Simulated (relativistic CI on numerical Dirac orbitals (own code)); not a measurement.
## Electric-dipole lines of Mc¹⁰¹⁺

These numbers are calculated, not measured: Dirac-Coulomb-Breit CI, separate exchange-only KLI orbitals for each configuration, model QED (radiative potential, 1s self-energy scaled to tabulated hydrogen-like ionisation energies up to Z = 110 and extrapolated), unscaled Slater integrals (own radial code, finite nucleus).

Configurations in the expansion (outside the closed core [Ne]): 3s²3p², 3s²3p3d, 3s3p³, 3s²3d², 3p⁴, 3s3p²3d, 3p²3d², 3s3p3d², 3p³3d, 3s²3d4s, 3s²3p4s, 3s²3d4p, 3s²3p4p, 3s3p3d4s, 3s²3p4d, 3s²3p4f, 3p³4s, 3s3p3d4p, 3s3p²4s, 3p³4p, 3p²3d4s, 3s²4s², 3s3p²4p, 3s²3p5s, 3p²3d4p, 3s²4s4p, 3s3p²4d, 3s3p²4f, 3s²3p5p, 3s²3p5d, 3s²4p², 3s²3p5f, 3s²3p5g, 3s3p4s², 3s3p4s4p, 3s²3p6s. Levels of other configurations are missing.

```csv
λ vac (Å),Lower,Upper,A (s⁻¹),gf,Branching (%)
1.5099,3s²3p² ³P1 [2],3s²3p4d ³P°2 [164],6.63e+14,1.13e+00,88.9
1.5108,3s3p³ ³P°2 [4],3s3p²4d ³D3 [193],7.37e+14,1.76e+00,93.7
1.5130,3s²3p² ¹D2 [3],3s²3p4d ³F°3 [163],7.66e+14,1.84e+00,99.5
1.5656,3s²3p3d ³F°2 [6],3s²3p4f ³G3 [172],1.59e+15,4.09e+00,91.5
1.5679,3s3p²3d ³D1 [8],3s3p²4f ³F°2 [200],1.47e+15,2.72e+00,84.3
1.5701,3s3p²3d ³D2 [9],3s3p²4f ³F°3 [201],1.63e+15,4.21e+00,93.2
1.5821,3s²3p3d ³D°1 [7],3s²3p4f ³F2 [174],9.40e+14,1.76e+00,58.4
1.6791,3s²3p3d ³P°2 [10],3s²3p4f ³D3 [182],1.50e+15,4.45e+00,93.1
1.6795,3s²3p3d ³F°3 [11],3s²3p4f ³G4 [183],1.61e+15,6.12e+00,99.3
1.6800,3s3p²3d ³D3 [12],3s3p²4f ³F°4 [213],1.62e+15,6.18e+00,99.3
1.6844,3s3p²3d ³D2 [13],3s3p²4f ³F°3 [218],1.53e+15,4.57e+00,94.9
3.1236,3s²3p² ³P0 [1],3s²3p3d ³D°1 [7],4.61e+14,2.02e+00,100.0
3.1257,3s3p²3d ³D2 [9],3s3p3d² ³D°2 [57],4.05e+14,2.97e+00,82.8
3.1261,3s²3p² ³P1 [2],3s²3p3d ³P°1 [23],3.92e+14,1.72e+00,93.5
3.1273,3s²3p3d ³P°2 [10],3s²3d² ³P2 [77],3.00e+14,2.20e+00,75.2
3.1319,3s3p³ ¹P°1 [5],3s3p²3d ³D1 [40],4.46e+14,1.97e+00,90.5
3.1341,3s²3p3d ³F°3 [11],3s²3d² ¹G4 [76],3.32e+14,4.40e+00,98.8
3.1350,3s²3p² ¹D2 [3],3s²3p3d ³D°2 [25],3.74e+14,2.76e+00,74.0
3.1364,3s3p²3d ³D3 [12],3s3p3d² ³F°4 [96],3.50e+14,4.65e+00,98.9
3.1382,3s3p³ ³P°2 [4],3s3p²3d ³D2 [38],2.72e+14,2.01e+00,75.7
3.1411,3s3p²3d ³D2 [13],3s3p3d² ³G°3 [98],2.73e+14,2.82e+00,81.0
3.1440,3s²3p3d ³F°3 [11],3s²3d² ³F3 [75],2.59e+14,2.69e+00,65.1
3.1461,3s3p²3d ³D3 [12],3s3p3d² ⁵D°3 [94],2.67e+14,2.78e+00,97.2
3.1538,3s²3p² ¹D2 [3],3s²3p3d ³F°3 [22],2.00e+14,2.09e+00,99.8
3.1667,3s²3p3d ³D°1 [7],3s²3d² ³F2 [42],5.07e+14,3.81e+00,72.2
3.1863,3s²3p² ¹D2 [3],3s3p³ ³P°1 [21],2.42e+14,1.10e+00,80.5
3.1872,3s3p²3d ³D2 [9],3p³3d ³F°3 [53],2.38e+14,2.54e+00,99.7
3.1920,3s²3p3d ³F°3 [22],3s3p²3d ³F3 [139],3.16e+14,3.38e+00,56.3
3.1993,3s²3p3d ³F°2 [6],3s3p²3d ¹F3 [34],1.33e+14,1.43e+00,55.4
3.2187,3s²3d² ³F2 [42],3s3p3d² ³G°3 [168],5.42e+14,5.90e+00,68.5
```

Terms are leading LS components. Brackets give the number of a level in order of energy, since labels repeat. The list gives strong lines, with weight on those to low levels, without lines whose two gauges differ by over a factor of 2.5, among the lowest 400 of 1096 levels, so that lines to higher ones, which can be the strongest, are missing. Levels whose partners in the same complex of configurations lie outside the list can be far off, and so can their lines. Rates are taken at the computed energies, electric ones in the length gauge.

At this charge energies of transitions that change n are usually good to better than 1 %, and those within a shell (Δn = 0) to a few per cent.

LS names give the leading component of a level, which can be under half, so a name can repeat, a term be missing and a line seem to break the LS rules.

Cost: the run behind this took 3.7 s of wall time on one thread (processor not recorded).
